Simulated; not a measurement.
A nudged elastic band was laid between two geometries of BH4NO + H3N (11 atoms, charge 0, multiplicity 1).

All numbers below come from RKS r2SCAN-D4/def2-SVP.

| Item | Value |
| --- | --- |
| movable images | 7 |
| climbing image | yes |
| spring | 5.0 eV/Å² |
| optimiser | quadratic models (default) |
| start path | through a guess of the saddle point |
| force threshold | 0.05 eV/Å |
| iteration limit | 60 |
| end points | relaxed |

Image 0:

```xyz
11
Properties=species:S:1:pos:R:3
B -0.162 -0.436 -0.227
H -0.154 -1.019 0.837
O 0.999 -0.034 -0.843
H 1.781 -0.282 -0.340
N -1.385 -0.180 -0.869
H -2.276 -0.475 -0.496
H -1.435 0.269 -1.776
N -0.140 2.376 1.221
H -0.964 2.069 0.699
H 0.636 2.174 0.589
H -0.048 1.692 1.974
```

Image 8:

```xyz
11
Properties=species:S:1:pos:R:3
B 0.014 0.588 -0.585
H -0.656 0.169 3.275
O 1.277 0.136 -0.925
H 1.258 -0.622 -1.517
N -1.173 -0.006 -1.112
H -1.172 -0.847 -1.672
H -2.098 0.259 -0.803
N -0.042 1.681 0.327
H -0.887 2.178 0.565
H 0.806 2.151 0.615
H -0.475 0.470 2.599
```

(1) What changes between the two ends?

(2) What energy profile does the band end with?

(3) What is the geometry of the highest image?

Results:

(1) Bonds broken: B1–H2, N8–H11. Bonds formed: B1–N8, H2–H11. BH4NO + H3N becomes BH5N2O + H2.

(2) It converged. The highest image is number 4 of 0 to 8, 1.56 eV above the first end and 2.03 eV above the last; the last end lies 0.47 eV below the first. Neighbouring images differ by up to 1.7 eV, so the band resolves the path poorly. A vibrational analysis at the climbing image gives 2 clearly imaginary modes (1375i, 97i cm⁻¹): a point of higher order, so a lower path passes nearby. The orbitals stay closed-shell, which can raise the energy where a bond breaks towards radicals; this wasn't checked here.

```tsv
image	path coordinate (Å)	energy (eV)	B1–H2 (Å)	N8–H11 (Å)	B1–N8 (Å)
0	0.00	0.00	1.21	1.02	3.16
1	1.74	0.09	1.21	1.02	3.09
2	3.48	0.23	1.24	1.02	1.67
3	5.22	0.25	1.24	1.02	1.74
4	6.95	1.56	1.50	1.27	1.59
5	7.78	-0.10	2.29	2.00	1.43
6	8.61	-0.44	3.08	2.49	1.42
7	9.44	-0.47	3.56	2.60	1.42
8	10.27	-0.47	3.94	2.61	1.42
```

(3) 
```xyz
11
Properties=species:S:1:pos:R:3
B -0.093 0.336 0.038
H -0.368 -0.232 1.396
O 1.217 -0.032 -0.289
H 1.236 -0.741 -0.940
N -1.203 0.057 -0.876
H -1.296 -0.922 -1.139
H -2.120 0.364 -0.559
N -0.129 1.797 0.658
H -0.843 2.434 0.308
H 0.791 2.235 0.681
H -0.339 0.860 1.488
```

The run took 5.2 min on 2 threads of INTEL(R) XEON(R) PLATINUM 8581C CPU @ 2.10GHz (Emerald Rapids), on a shared host, peak memory 0.17 GiB.
